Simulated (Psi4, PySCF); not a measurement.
Approach curve of the dimer C3H6O ··· H4O4Si (SMILES CC(C)=O and O[Si](O)(O)O). Monomers: optimised at B3LYP-D3(BJ) (def2-TZVP), held rigid. Orientation: lowest of the rigid-body minima from ten starts at GFN2-xTB. R is the distance of the centres of mass, along which the second monomer moves.

Levels: RKS-BP86/6-31G* = restricted BP86/6-31G*, spherical d, no counterpoise correction run with PySCF; RHF/LANL2DZ = restricted Hartree-Fock/LANL2DZ, with its core potentials past Ne, no counterpoise correction run with PySCF; RKS-B3LYP/3-21G = restricted B3LYP/3-21G, no counterpoise correction (PySCF); SAPT0/jun-cc-pVDZ, frozen core (Psi4).

Interaction energies in kcal/mol; the last columns give the difference from SAPT0:

```csv
R / Å,RKS-BP86/6-31G*,RHF/LANL2DZ,RKS-B3LYP/3-21G,SAPT0/jun-cc-pVDZ,RKS-BP86/6-31G* − SAPT0/jun-cc-pVDZ,RHF/LANL2DZ − SAPT0/jun-cc-pVDZ,RKS-B3LYP/3-21G − SAPT0/jun-cc-pVDZ
3.10,17.14,23.86,5.12,15.76,1.38,8.10,-10.64
3.33,1.22,4.15,-9.14,0.21,1.01,3.94,-9.35
3.54,-4.18,-3.01,-12.41,-5.01,0.83,2.00,-7.41
3.71,-5.49,-5.20,-12.11,-6.35,0.86,1.15,-5.76
3.93,-5.35,-5.80,-10.22,-6.38,1.03,0.57,-3.84
4.07,-4.83,-5.57,-8.76,-5.93,1.11,0.37,-2.83
4.42,-3.34,-4.34,-5.39,-4.44,1.10,0.11,-0.95
4.70,-2.39,-3.33,-3.37,-3.37,0.97,0.03,0.00
5.21,-1.28,-1.99,-1.38,-2.01,0.73,0.02,0.63
5.89,-0.61,-1.02,-0.60,-1.06,0.45,0.04,0.46
6.90,-0.27,-0.45,-0.27,-0.47,0.19,0.01,0.19
8.24,-0.11,-0.19,-0.12,-0.19,0.07,0.00,0.07
```

RKS-BP86/6-31G* is furthest from SAPT0/jun-cc-pVDZ at 3.10 (1.38 kcal/mol, above); its mean absolute difference over the points is 0.81 kcal/mol.

RHF/LANL2DZ is furthest from SAPT0/jun-cc-pVDZ at 3.10 (8.10 kcal/mol, above); its mean absolute difference over the points is 1.36 kcal/mol.

RKS-B3LYP/3-21G is furthest from SAPT0/jun-cc-pVDZ at 3.10 (-10.64 kcal/mol, below); its mean absolute difference over the points is 3.51 kcal/mol.
